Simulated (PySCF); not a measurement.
# 29Si chemical shifts

[PySCF: structure optimised with GFN2-xTB; σ from GIAO-PBE0/pcSseg-1; single conformer; non-relativistic Hamiltonian; no solvent model; averaged over atoms made equivalent by symmetry, fast rotation or ring inversion]

Shieldings were converted by a linear fit to measured shifts: 29Si: δ = 279.94 − 0.822σ (rms 8.9 ppm, 72 shifts, 25.8 ppm with the 6 outliers that the fit left out vs TMS, solution or neat liquid). Occasional misses reach two or three times the rms, and more in compound classes unlike the fitted ones.

Task: Give the 29Si shifts of `C#C/C(=C/[SiH2]OC)[SiH2]Cl`, `[SiH3]CO[Si]1(Cl)C=CC=C1`, `C=C(C)C[Si@@H](Cl)CCC`, `ClCC#C[C@@H]1C[SiH2]O[SiH2]1`, `[SiH3]OC1=C(Cl)C=C[SiH2]C1`, `[SiH3]C1=CC=CO[Si@@H]1CCl`, `Cl[SiH2]Cl`.

Result: 
```tsv
compound	environment	δ (ppm)
[CH:1]#[C:2]/[C:3](=[CH:4]/[SiH2:5][O:6][CH3:7])[SiH2:8][Cl:9]	Si5: silicon bonded to C, O, 2 H	-25.7
[CH:1]#[C:2]/[C:3](=[CH:4]/[SiH2:5][O:6][CH3:7])[SiH2:8][Cl:9]	Si8: silicon bonded to C, Cl, 2 H	-40.1
[SiH3:1][CH2:2][O:3][Si:4]1([Cl:5])[CH:6]=[CH:7][CH:8]=[CH:9]1	Si4: silicon bonded to 2 C, Cl, O, in a 5-membered ring	-7.6
[SiH3:1][CH2:2][O:3][Si:4]1([Cl:5])[CH:6]=[CH:7][CH:8]=[CH:9]1	Si1: silicon bonded to C, 3 H	-65.8
C=C(C)C[Si@@H](Cl)CCC	silicon bonded to 2 C, Cl, H	-0.1
[Cl:1][CH2:2][C:3]#[C:4][C@@H:5]1[CH2:6][SiH2:7][O:8][SiH2:9]1	Si7: silicon bonded to C, O, 2 H, in a 5-membered ring	-8.7
[Cl:1][CH2:2][C:3]#[C:4][C@@H:5]1[CH2:6][SiH2:7][O:8][SiH2:9]1	Si9: silicon bonded to C, O, 2 H, in a 5-membered ring	-10.7
[SiH3:1][O:2][C:3]1=[C:4]([Cl:5])[CH:6]=[CH:7][SiH2:8][CH2:9]1	Si1: silicon bonded to O, 3 H	-41.9
[SiH3:1][O:2][C:3]1=[C:4]([Cl:5])[CH:6]=[CH:7][SiH2:8][CH2:9]1	Si8: silicon bonded to 2 C, 2 H, in a 6-membered ring	-53.1
[SiH3:1][C:2]1=[CH:3][CH:4]=[CH:5][O:6][Si@@H:7]1[CH2:8][Cl:9]	Si7: silicon bonded to 2 C, O, H, in a 6-membered ring	-22.9
[SiH3:1][C:2]1=[CH:3][CH:4]=[CH:5][O:6][Si@@H:7]1[CH2:8][Cl:9]	Si1: silicon bonded to C, 3 H	-61.8
Cl[SiH2]Cl	silicon bonded to 2 Cl, 2 H	-10.8
```

Timing: 7 timed runs behind this (PBE0/pcSseg-1 NMR shielding; inputs of 5 to 24 atoms) took 2.8 s to 2.4 min of wall time each (median 1.8 min), on one thread of various AMD EPYC, Arm Neoverse and Intel Xeon processors (where recorded). Some hosts were shared, so the times are rough.
